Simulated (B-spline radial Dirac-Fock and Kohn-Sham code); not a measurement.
# How core holes in Ac⁺ decay

System: actinium as Ac⁺ in the configuration [Rn] 7s2.

Level of theory: independent-particle rates on relativistic LDA orbitals of the hole state (multipoles up to L = 3, Coulomb Auger matrix elements, transition energies from Dirac-Fock); an atomic code on a B-spline grid.

Partial widths are in eV. Coster-Kronig decay leaves a hole in the same principal shell; its rates are the weakest part of the model, often 1.5 to 2.5 times too large and more for N holes. Holes without an open Auger channel, or with an unreliable SCF state, are not listed.

| hole | radiative | Auger | Coster-Kronig | total | fluorescence yield | lifetime (fs) |
| --- | --- | --- | --- | --- | --- | --- |
| 1s | 79.5 | 1.95 | 0 | 81.4 | 0.976 | 0.00808 |
| 2s | 2.07 | 2.19 | 11.3 | 15.5 | 0.133 | 0.0423 |
| 2p1/2 | 3.58 | 3.08 | 0.834 | 7.50 | 0.478 | 0.0878 |
| 2p3/2 | 3.06 | 4.42 | 0 | 7.48 | 0.409 | 0.0880 |
| 3s | 0.0938 | 1.55 | 17.6 | 19.2 | 0.00488 | 0.0342 |
| 3p1/2 | 0.103 | 1.66 | 12.5 | 14.3 | 0.00720 | 0.0461 |
| 3p3/2 | 0.113 | 2.24 | 7.89 | 10.2 | 0.0111 | 0.0642 |
| 3d3/2 | 0.143 | 3.04 | 0.209 | 3.39 | 0.0420 | 0.194 |
| 3d5/2 | 0.133 | 3.24 | 0 | 3.37 | 0.0394 | 0.195 |
| 4s | 0.00497 | 0.375 | 13.6 | 14.0 | 0.000355 | 0.0470 |
| 4p1/2 | 0.00646 | 0.403 | 12.9 | 13.4 | 0.000483 | 0.0493 |
| 4p3/2 | 0.00457 | 0.451 | 8.83 | 9.28 | 0.000492 | 0.0709 |
| 4d3/2 | 0.00332 | 0.558 | 5.45 | 6.01 | 0.000553 | 0.109 |
| 4d5/2 | 0.00262 | 0.638 | 5.73 | 6.37 | 0.000411 | 0.103 |
| 4f5/2 | 8.13e-05 | 0.111 | 0 | 0.111 | 0.000729 | 5.91 |
| 4f7/2 | 7.44e-05 | 0.118 | 0 | 0.118 | 0.000630 | 5.58 |

Values without a named source are computed, but for edge energies of neutral atoms, which are taken from tables.
